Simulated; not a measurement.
A set of 12 reactions (redistribution), with CCSD(T)/CBS values in kJ/mol:

```tsv
reaction	ΔE
`[AlH2][InH][Cl]` + `[CH3][Al]([OH])[F]` → `[F][InH][Cl]` + `[CH3][Al]([OH])[AlH2]`	188.7
`CB(N)N` + `[NH2][Ga]([Cl])[Cl]` → `CB(N)Cl` + `[NH2][Ga]([NH2])[Cl]`	67.6
`[F][Al]([Cl])[Cl]` + `C=C([SiH3])[SeH]` → `[Cl][Al]([Cl])[SeH]` + `C=C(F)[SiH3]`	103.4
`[CH3][In]([NH2])[O][SiH3]` + `C[SiH](N)N` → `N[SiH](N)[SiH3]` + `C[O][In]([CH3])[NH2]`	229.3
`OB[Si](F)(F)Cl` + `O[SiH3]` → `BO` + `F[Si](F)(Cl)O[SiH3]`	-155.3
`[OH][Zr]([OH])([F])[F]` + `N[CH]1[SiH2][GeH2]1` → `[NH2][Zr]([OH])([F])[F]` + `O[CH]1[SiH2][GeH2]1`	96.3
`NC[SiH2]P` + `C[SiH2][NH][AlH2]` → `NC[SiH2][NH][AlH2]` + `C[SiH2]P`	1.6
`[NH2][Ti]([OH])([F])[Cl]` + `F[Si]N([SiH3])[SiH3]` → `[NH2][Ti]([OH])([F])[F]` + `[SiH3]N([SiH3])[Si]Cl`	30.5
`FB1O[SiH2]1` + `C[O][Ga]([NH2])[F]` → `NB1O[SiH2]1` + `C[O][Ga]([F])[F]`	-4.6
`[BH]1[O][GeH2]1` + `C[SiH](C)CO` → `[OH][GeH]1[BH][O]1` + `C[SiH](C)C`	-154.9
`P[SiH]1CC1` + `[SiH3][CH2][SnH2][SH]` → `[PH2][SnH2][SH]` + `[SiH3]C[SiH]1CC1`	-21.4
`C[S][Ge][Cl]` + `C[SiH2]O` → `[CH3][Ge][Cl]` + `CS[SiH2]O`	50.4
```

Calculated with an electronic-structure code (gas phase, PBE0-D4/def2-TZVP geometries, no zero-point term in ΔE). CCSD(T)/CBS is the MP2 limit (def2-TZVPP, def2-QZVPP) plus CCSD(T) − MP2 in def2-TZVPP, frozen cores. This one scheme is used for every species. Functionals use def2-TZVPP. B3LYP here is the variant with VWN-RPA as its local correlation; programs differ in this. Elements past krypton have def2 core potentials. For Ga, Ge, In, Se, Sn, Ti, Zr outer-core shells are correlated without core-valence functions, which leaves a few kJ/mol of doubt a bond. Scalar relativity is left out up to krypton. Each species was taken in one conformer, which may not be the lowest.

(1) Give the mean, mean absolute and largest difference (level minus CCSD(T)/CBS, kJ/mol) for: PBE-D4, PBE0-D4, B3LYP-D4, B2PLYP, PBE, r2SCAN, MP2/def2-TZVPP, CCSD/def2-TZVPP, CCSD(T)/def2-TZVPP, HF/def2-QZVPP, MP2/def2-QZVPP, HF/CBS(def2), MP2/CBS(def2), CCSD/CBS(def2). (An estimate is asked.)

The largest T1 diagnostic in the set is 0.024, for `[NH2][Ti]([OH])([F])[Cl]` (customary mark 0.02).

CCSD(T)/CBS is a level of theory with its own doubt, and the functionals carry their triple-zeta basis error, so these figures describe this set and don't rank the functionals.

Answers

(1) The program gave:
| level | mean | mean absolute | largest |
| --- | --- | --- | --- |
| PBE-D4 | -4.9 | 12.7 | -35.1 |
| PBE0-D4 | -3.3 | 8.9 | -21.5 |
| B3LYP-D4 | -1.9 | 5.8 | -11.8 |
| B2PLYP | -0.9 | 3.4 | -7.9 |
| PBE | -5.2 | 13.3 | -35.2 |
| r2SCAN | -2.8 | 6.0 | -13.2 |
| MP2/def2-TZVPP | 1.9 | 5.5 | 12.5 |
| CCSD/def2-TZVPP | -0.7 | 2.6 | -5.0 |
| CCSD(T)/def2-TZVPP | -0.6 | 1.4 | -5.1 |
| HF/def2-QZVPP | -2.4 | 10.3 | -28.9 |
| MP2/def2-QZVPP | 2.3 | 5.9 | 14.4 |
| HF/CBS(def2) | -2.4 | 10.3 | -29.4 |
| MP2/CBS(def2) | 2.5 | 5.7 | 14.7 |
| CCSD/CBS(def2) | -0.1 | 2.0 | -3.9 |

Wall-clock times of runs on species here (4 to 15 atoms): PBE-D4/def2-TZVPP single point (48 runs), 0.5 to 7 s each on 2 to 4 threads, plus one NVIDIA H100 GPU for 2 of the runs; PBE0-D4/def2-TZVPP single point (48 runs), 0.65 to 7 s each on 2 to 4 threads, plus one NVIDIA H100 GPU for 2 of the runs; CCSD(T)/def2-QZVPP single point (4 runs), 12 to 37 s each on 2 to 4 threads, plus one NVIDIA H100 GPU for 2 of the runs; MP2/def2-QZVPP single point (44 runs), 3.3 to 60 s each on 2 to 4 threads, plus one NVIDIA H100 GPU for 3 of the runs; CCSD(T)/def2-TZVPP single point (48 runs), 2.5 s to 22 min each on 2 to 4 threads, plus one NVIDIA H100 GPU for 5 of the runs; PBE0-D4/def2-TZVP vibrational analysis (38 runs), 8 s to 5.2 min each on 2 to 4 threads, plus one NVIDIA H100 GPU for 2 of the runs. They ran on various AMD EPYC, Arm Neoverse and Intel Xeon processors (where recorded). Some hosts and some GPUs were shared, and the program was a development build.
